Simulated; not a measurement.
Two structures of C2H7BFN, closed shell, reached by relaxing down either side of one saddle point (PBE0-D4/def2-TZVP). Energies are electronic, without zero-point energy. Computed with an electronic-structure code (basis: def2-TZVPP and def2-QZVPP); correlated methods freeze the cores. Extrapolation: Hartree–Fock as exp(−7.88 √X), correlation as X^−2.97. First:

B1  (-0.282, 0.938, -0.014)
C2  (0.316, -0.406, 0.539)
C3  (-0.372, -1.651, -0.020)
N4  (0.479, 1.985, -0.536)
H5  (1.480, 1.949, -0.606)
F6  (-1.619, 1.110, 0.015)
H7  (1.395, -0.455, 0.361)
H8  (0.195, -0.392, 1.631)
H9  (-0.231, -1.733, -1.101)
H10  (0.019, -2.566, 0.432)
H11  (-1.448, -1.622, 0.166)
H12  (0.067, 2.842, -0.866)
(Å)

Second:

```json
{"atom": "B1", "x (Å)": "-0.9189", "y (Å)": "2.2311", "z (Å)": "0.2609"}
{"atom": "C2", "x (Å)": "0.7652", "y (Å)": "-0.8297", "z (Å)": "0.7254"}
{"atom": "C3", "x (Å)": "0.0458", "y (Å)": "-1.4515", "z (Å)": "-0.4586"}
{"atom": "N4", "x (Å)": "-0.6775", "y (Å)": "2.3444", "z (Å)": "-0.9437"}
{"atom": "H5", "x (Å)": "1.3427", "y (Å)": "0.0469", "z (Å)": "0.4216"}
{"atom": "F6", "x (Å)": "-1.1803", "y (Å)": "2.1200", "z (Å)": "1.5225"}
{"atom": "H7", "x (Å)": "1.4586", "y (Å)": "-1.5356", "z (Å)": "1.1891"}
{"atom": "H8", "x (Å)": "0.0616", "y (Å)": "-0.5116", "z (Å)": "1.4993"}
{"atom": "H9", "x (Å)": "0.7531", "y (Å)": "-1.7842", "z (Å)": "-1.2223"}
{"atom": "H10", "x (Å)": "-0.5435", "y (Å)": "-2.3206", "z (Å)": "-0.1563"}
{"atom": "H11", "x (Å)": "-0.6322", "y (Å)": "-0.7359", "z (Å)": "-0.9294"}
{"atom": "H12", "x (Å)": "-0.4746", "y (Å)": "2.4266", "z (Å)": "-1.9086"}
```

Q: Which bonds change from the first to the second?

A: C₂H₇BFN ([CH3][CH2][B]([NH2])[F]) → BNHF ([NH][B][F]) + C₂H₆ (CC); bonds formed: C2–H5; bonds broken: B1–C2, N4–H5.

Q: Give the saddle point's structure and its height above each. (To be estimated.)

A: Computed: 84.07 kcal/mol above the first and 38.36 kcal/mol above the second (CCSD(T) at an estimated basis limit (MP2 extrapolated from triple and quadruple zeta, plus CCSD(T) − MP2 in triple zeta)).
```tsv
atom	x (Å)	y (Å)	z (Å)
B1	-0.4388	1.2090	0.0201
C2	0.4478	-0.3088	0.4943
C3	-0.2427	-1.5073	-0.1325
N4	0.4069	2.0256	-0.6061
H5	0.8182	0.6690	-0.2633
F6	-1.7096	1.0706	0.3923
H7	1.5410	-0.4449	0.4889
H8	0.2211	-0.1681	1.5546
H9	0.0024	-1.5861	-1.1938
H10	0.0651	-2.4364	0.3513
H11	-1.3265	-1.4272	-0.0445
H12	0.2149	2.9046	-1.0612
```

No T1 diagnostic of these runs exceeds 0.013.

Labels in which every atom is bracketed show which atoms are joined, not bond orders.

For scale, one of the runs: CCSD(T)/def2-TZVPP, 253 basis functions, launched by `dft run in.yaml --threads 4 --pin off --events-out ev --progress --plain --max-ram 9574MiB`. The run took 2.6 min on 4 CPU threads of an Arm Neoverse V2 (shared host), with 6 GiB of host memory at its peak.
